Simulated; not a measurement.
Results of a calculation; reference values are marked as such.
Species: Cf3+. Configuration: [Hg] 5f9 6p5 6d1 (not the ground configuration). Level of theory: scalar-relativistic Kohn-Sham, PBEsol, spin-polarised, spherical densities, finite nucleus; open shells are filled with parallel spins first (spin-orbit coupling, left out, can overturn this in heavy ions); Fermi nuclear charge, rms radius 5.84 fm (estimated from 0.836 A^(1/3) + 0.57 fm) (a radial shooting solver on a logarithmic mesh with Libxc functionals). Some entries of the table are withheld. Estimate them.

orbital,occ.,eigenvalue (hartree),<r> (bohr),<1/r> (bohr^-1)
1s up,1,-4978.668,0.01240,137.9
1s down,1,-4978.666,0.01240,137.9
2s up,1,-955.2075,0.05200,32.57
2s down,1,-955.2046,0.05200,32.57
2p up,3,-775.3250,0.04936,26.20
2p down,3,-775.3218,0.04936,26.20
3s up,1,-246.8820,0.1344,11.93
3s down,1,-246.8560,0.1344,11.93
3p up,3,-197.6668,0.1401,10.16
3p down,3,-197.6394,0.1401,10.16
3d up,5,-158.9518,0.1278,9.354
3d down,5,-158.9294,0.1278,9.355
4s up,1,-66.01739,0.2890,5.229
4s down,1,-65.99855,0.2890,5.228
4p up,3,-49.97604,0.3141,4.520
4p down,3,-49.95932,0.3141,4.519
4d up,5,-35.24262,0.3248,4.079
4d down,5,-35.22400,0.3247,4.079
4f up,7,-20.15261,0.3157,3.741
4f down,7,-20.12568,0.3156,3.742
5s up,1,-15.98888,0.5897,2.407
5s down,1,-15.90721,0.5887,2.413
5p up,3,-10.88034,0.6672,2.054
5p down,3,-10.77886,0.6658,2.060
5d up,5,-5.89323,0.7723,1.723
5d down,5,-5.77422,0.7702,1.729
6s up,1,-3.25468,1.280,1.036
6s down,1,-3.11983,1.285,1.032
6p up,3,-2.01531,1.576,0.8198
6p down,2,-1.89509,1.592,0.8112
5f up,7,-1.35632,1.108,1.190
5f down,2,-1.22424,1.115,1.188
6d up,1,-0.93953,(1),0.5583
6d down,0,-0.85440,(2),0.5387

Answer. 
(1) 6d up <r> (bohr): 2.258
(2) 6d down <r> (bohr): 2.334

Time and hardware: the run behind this took 0.38 s (wall time) on one thread (processor not recorded).
